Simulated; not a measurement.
C2H7ClOSi can be A, `OCC[SiH2]Cl`, or B, `OC(Cl)C[SiH3]`.

Gas-phase electronic energies from the program, PBE0-D4/def2-TZVP geometries. CBS: MP2 limit from def2 TZ/QZ plus the TZ coupled-cluster correction, frozen cores. Functionals use def2-TZVPP. B3LYP here is the variant with VWN-RPA as its local correlation; programs differ in this. One conformer a species, not always the lowest.

A:

```xyz
12

O    -1.7380   -1.0045   -1.3550
C    -0.4900   -0.8386   -0.7162
C    -0.4381    0.3922    0.1744
Si    1.1466    0.5914    1.1387
Cl    2.7304    0.8117   -0.1649
H    -1.8748   -0.2613   -1.9482
H     0.3253   -0.8060   -1.4504
H    -0.3477   -1.7422   -0.1180
H    -1.2614    0.3556    0.8983
H    -0.5804    1.3017   -0.4222
H     1.4287   -0.6033    1.9720
H     1.0994    1.8032    1.9913
```

B:

```xyz
12

O    -0.319    1.538    1.712
C     0.288    0.855    0.683
Cl    1.781   -0.015    1.288
C    -0.679   -0.136    0.098
Si    0.010   -1.199   -1.299
H     0.286    2.208    2.047
H     0.693    1.528   -0.078
H    -1.536    0.431   -0.283
H    -1.053   -0.778    0.900
H     0.829   -2.324   -0.789
H     0.835   -0.357   -2.207
H    -1.136   -1.750   -2.071
```

(1) Which isomer does CCSD(T)/CBS put lower? Give the gap. (An estimate is asked.)

(2) Give E(B) − E(A) in kcal/mol with CCSD(T)/def2-TZVPP, PBE0-D4, LDA (SPW92), B2PLYP, HF/def2-TZVPP, B3LYP, BLYP-D4. (An estimate is asked.)

(3) Does the order hold for the free energy at 298.15 K (harmonic terms from PBE0-D4)? (Best estimate.)

Largest T1 diagnostic: 0.011.

Results:

(1) Computed: A, by 32.4 kcal/mol.

(2) Computed: CCSD(T)/def2-TZVPP 31.8, PBE0-D4 31.6, LDA (SPW92) 28.1, B2PLYP 32.3, HF/def2-TZVPP 35.1, B3LYP 32.1, BLYP-D4 29.7. None reverses the order clearly.

(3) The program gave: Yes: G(B) − G(A) = +30.8 kcal/mol, for one conformer each.

From BLYP to BHLYP (50 % exact exchange), in def2-TZVPP and without D4, E(B) − E(A) moves by +2.9 kcal/mol. In def2-TZVPP, CCSD(T) changes the Hartree–Fock value by −3.3 kcal/mol (the triples alone add −0.9 kcal/mol) and MP2 changes it by −2.4 kcal/mol.

Wall times of runs on species here (12 atoms): BLYP-D4/def2-TZVPP single point (2 runs), 2.9 to 3.2 s each; PBE0-D4/def2-TZVPP single point (2 runs), 3.6 to 4.1 s each; PBE0-D4/def2-TZVP relaxation (2 runs), 22 to 37 s each; PBE0-D4/def2-TZVP vibrational analysis (2 runs), 3.5 to 3.6 min each; CCSD(T)/def2-TZVPP single point (2 runs), 3.7 to 4.4 min each. They ran on 4 threads of Arm Neoverse V1 (where recorded). Some hosts were shared, and the program was a development build.
